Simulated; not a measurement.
Valence configurations of Lr (all share [Rn]). Method: Dirac Kohn-Sham, LDA (Slater exchange, Perdew-Wang correlation), spin-unpolarised, spherical densities, finite nucleus; open shells are shared between the two j in proportion to 2j + 1; Fermi nuclear charge, rms radius 5.95 fm (estimated from 0.836 A^(1/3) + 0.57 fm); computed with a radial shooting solver on a logarithmic mesh with Libxc functionals. Energies are relative to 5f14 7s2 7p1; eigenvalues in eV.

5f14 7s2 7p1: E (eV) 0.000; e(5f5/2) -15.622; e(5f7/2) -12.960; e(7p1/2) -2.862
5f13.5 7s2 7p1.5: E (eV) 6.883; e(5f5/2) -19.725; e(5f7/2) -17.002; e(7p1/2) -3.518
5f14 7s1.5 7p1.5: E (eV) 2.353; e(5f5/2) -16.526; e(5f7/2) -13.863; e(7p1/2) -3.262
5f13 7s2 7p2: E (eV) 15.578; e(5f5/2) -23.895; e(5f7/2) -21.111; e(7p1/2) -4.151
5f13.5 6d0.5 7s2 7p1: E (eV) 5.943; e(5f5/2) -18.242; e(5f7/2) -15.522; e(6d3/2) -4.368; e(6d5/2) -3.442; e(7p1/2) -3.020
5f14 6d0.5 7s1 7p1.5: E (eV) 4.076; e(5f5/2) -16.023; e(5f7/2) -13.361; e(6d3/2) -4.099; e(6d5/2) -3.277; e(7p1/2) -3.184
5f12.5 6d0.5 7s2 7p2: E (eV) 24.026; e(5f5/2) -26.527; e(5f7/2) -23.686; e(6d3/2) -7.787; e(6d5/2) -6.498; e(7p1/2) -4.276
5f14 6d1 7s0.5 7p1.5: E (eV) 5.840; e(5f5/2) -15.575; e(5f7/2) -12.916; e(6d3/2) -3.867; e(6d5/2) -3.078; e(7p1/2) -3.119
5f14 6d2 7p1: E (eV) 7.299; e(5f5/2) -14.116; e(5f7/2) -11.459; e(6d3/2) -2.963; e(6d5/2) -2.271; e(7p1/2) -2.695
5f13.5 6d1 7s1 7p1.5: E (eV) 10.006; e(5f5/2) -18.555; e(5f7/2) -15.836; e(6d3/2) -4.733; e(6d5/2) -3.803; e(7p1/2) -3.326

NIST lists [Rn] 5f14 7s2 7p1 as the ground configuration; this level of theory agrees among the configurations tried. The energies are those of spherical spin-averaged densities, not of single terms.

Run times: 10 timed runs behind this took 0.2 to 0.27 s of wall time each (median 0.24 s), on one thread (processor not recorded).
